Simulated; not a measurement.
## Cost against result

Saddle point of C2H8AlNO, closed shell (C₂H₈AlNO ([CH3][NH][Al]([CH3])[OH]) → CH₃AlO ([CH3][Al][O]) + CH₅N ([CH3][NH2]) (still joined by a long Al–N bond); bonds formed: N2–H5; bonds broken: O4–H5; bonds weakened to dative contacts: Al1–N2), PBE0-D4/def2-TZVP structure:

```xyz
13
angstrom
Al 0.4676 -0.5277 0.9020
N -0.5467 1.0013 0.2313
C -0.2981 1.6340 -1.0599
O 1.1745 0.5723 1.9051
H 0.2210 1.2825 1.1062
C 0.3116 -2.3475 0.2513
H -1.5095 1.1249 0.5203
H 0.7745 1.6124 -1.2665
H -0.6120 2.6809 -1.0635
H -0.8108 1.1160 -1.8753
H 0.4648 -2.3931 -0.8311
H -0.6830 -2.7538 0.4555
H 1.0462 -3.0023 0.7246
```

Barriers are electronic and count from the start structure reached by relaxing down the imaginary mode.

Program: an electronic-structure code. Basis: as named in each row. Cores are frozen in the correlated methods. B3LYP uses VWN-RPA correlation. Extrapolation: Hartree–Fock as exp(−7.88 √X), correlation as X^−2.97.

Times are rough, for one single point on 8 threads of a shared host (Oxide Virtual Turin-like).

The estimate by CCSD(T) at an estimated basis limit (MP2 extrapolated from triple and quadruple zeta, plus CCSD(T) − MP2 in triple zeta) is 2.198 eV.

```csv
method,basis,time (s),barrier (eV),method less estimate
HF,STO-3G,under 1,3.869,1.670
PBE-D4,STO-3G,under 1,1.495,-0.703
SPW92,def2-SVP,under 1,1.605,-0.593
PBE-D4,def2-SVP,under 1,1.747,-0.451
B3LYP-D4,6-31G,under 1,1.994,-0.204
PBE0-D4,def2-SVP,1,2.031,-0.168
SPW92,def2-TZVPP,1,1.706,-0.493
PBE-D4,def2-TZVPP,1,1.836,-0.363
BLYP-D4,def2-TZVPP,1,1.937,-0.262
BHLYP-D4,def2-TZVPP,2,2.407,0.208
B3LYP-D4,def2-TZVPP,2,2.133,-0.066
r2SCAN-D4,def2-TZVPP,2,2.037,-0.161
PBE0-D4,def2-TZVPP,2,2.087,-0.111
r2SCAN0-D4,def2-TZVPP,2,2.208,0.009
CAM-B3LYP-D4,def2-TZVPP,2,2.197,-0.001
wB97M-V,def2-SVP,2,2.127,-0.072
B97M-V,def2-TZVPP,3,2.210,0.011
PBE-QIDH,def2-TZVPP,3,2.182,-0.016
wB97X-V,def2-TZVPP,3,2.205,0.007
wB97M-V,def2-TZVPP,3,2.184,-0.014
CCSD(T),def2-SVP,3,2.157,-0.041
B2PLYP,def2-TZVPP,3,2.121,-0.078
RPA on PBE,def2-TZVPP,4,2.122,-0.076
MP2,def2-QZVPP,12,2.106,-0.093
CCSD(T),def2-TZVPP,69,2.186,-0.012
```

All methods are single points on the PBE0-D4 structures.

T1 diagnostic: at most 0.019.

Labels in which every atom is bracketed show which atoms are joined, not bond orders.
